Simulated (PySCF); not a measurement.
# TDDFT excited states: C2H6BCl3Te

Species: B(TeMe2)Cl3, C₂H₆BCl₃Te.
SMILES: `C[Te](C)->B(Cl)(Cl)Cl`

Level of theory: TDDFT wB97X-D/def2-SVPD, vertical, gas phase, core orbitals frozen in the response, def2 core potentials past Kr (PySCF). Isolated species at its PBE0-D3(BJ)/def2-SVP geometry, gas phase. Spin–orbit coupling is left out.

```json
{"state": "S1", "E (eV)": "5.18", "E (hartree)": "0.1903", "f": "0.0008", "main configurations (H = HOMO, L = LUMO)": "H→L (92%)"}
{"state": "S2", "E (eV)": "5.86", "E (hartree)": "0.2154", "f": "0.140", "main configurations (H = HOMO, L = LUMO)": "H→L+1 (82%), H→L+2 (10%)"}
{"state": "S3", "E (eV)": "6.73", "E (hartree)": "0.2473", "f": "0.0010", "main configurations (H = HOMO, L = LUMO)": "H-1→L+1 (76%), H-1→L+3 (14%)"}
{"state": "S4", "E (eV)": "6.78", "E (hartree)": "0.2490", "f": "0.078", "main configurations (H = HOMO, L = LUMO)": "H-1→L (55%), H→L+2 (26%)"}
{"state": "S5", "E (eV)": "6.79", "E (hartree)": "0.2496", "f": "0.159", "main configurations (H = HOMO, L = LUMO)": "H→L+2 (40%), H-1→L (38%)"}
{"state": "S6", "E (eV)": "6.94", "E (hartree)": "0.2550", "f": "0.030", "main configurations (H = HOMO, L = LUMO)": "H-2→L+1 (58%), H-4→L+1 (10%)"}
{"state": "S7", "E (eV)": "6.95", "E (hartree)": "0.2555", "f": "0.075", "main configurations (H = HOMO, L = LUMO)": "H-2→L (64%), H-4→L (14%)"}
{"state": "S8", "E (eV)": "7.22", "E (hartree)": "0.2654", "f": "0.0056", "main configurations (H = HOMO, L = LUMO)": "H-3→L+1 (48%), H-3→L (25%)"}
{"state": "S9", "E (eV)": "7.23", "E (hartree)": "0.2655", "f": "0.0072", "main configurations (H = HOMO, L = LUMO)": "H-3→L (40%), H-3→L+1 (29%), H→L+3 (10%)"}
{"state": "S10", "E (eV)": "7.40", "E (hartree)": "0.2721", "f": "0.016", "main configurations (H = HOMO, L = LUMO)": "H-4→L (55%), H-2→L (24%)"}
```

Triplets (Tamm–Dancoff): T1 4.81 eV, H→L (44%), H→L+1 (37%); T2 4.82 eV, H→L (42%), H→L+1 (38%); T3 5.90 eV, H-4→L (32%), H-2→L (30%), H-6→L (18%); T4 6.23 eV, H-2→L+1 (24%), H-4→L+1 (21%), H-6→L+1 (11%).

The lowest singlet lies at 5.18 eV (239 nm, ultraviolet) and is very weak; its leading configuration is HOMO→LUMO (92%). The strongest level in the table is S5 at 6.79 eV (183 nm, f = 0.159). S8/S9 lie within about 0.01 eV of each other. Löwdin shares by element: HOMO chlorine 41%, tellurium 40% (atoms not listed hold the other 19%); LUMO tellurium 60%, carbon 22% (atoms not listed hold the other 17%). Of the 10 states listed, 6 reach f = 0.01 and none stays under 0.0005. Orbital energies (eV): HOMO-3 -10.52, HOMO-2 -10.40, HOMO-1 -9.99, HOMO -9.19, LUMO 0.41, LUMO+1 0.59, LUMO+2 1.10. The vertical ionisation energy (ΔSCF) is 9.27 eV, 1.87 eV above S10. The window holds the lowest 10 singlets.

On one thread, Arm Neoverse V1 (aarch64), on a shared host, this took 2.5 min wall (with the writing of density and orbital grids) and 1.3 GiB of memory at its peak.
